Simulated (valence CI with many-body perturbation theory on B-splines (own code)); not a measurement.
# Which ion has this spectrum?

A relativistic CI+MBPT calculation for an atom or ion with 14 electrons gives these levels (eV):

```
J  Parity       E     g
0    even     0.0      
1    even  1865.9  1.48
2    even  1878.3  1.14
2     odd  2163.5  1.46
1     odd  2195.5  1.02
2     odd  2201.1  0.75
1     odd  2283.8  0.91
1    even  2506.5  0.46
2    even  2518.8  1.08
2     odd  2604.3  1.27
3     odd  2608.5  1.08
3    even  2903.0  1.31
2    even  2925.9  1.03
2    even  3758.1  1.30
```

The energies are calculated, and their last digits are not significant.

Task: Which is it?
A. Lr89+
B. Fm86+
C. No88+
D. Rf90+

Result: A. Lr89+, ground level (3s^2 3p1/2^2) J=0.

Run time: the run behind this took 2.9 min of wall time on one thread of Arm Neoverse V2. The host was shared with other jobs.
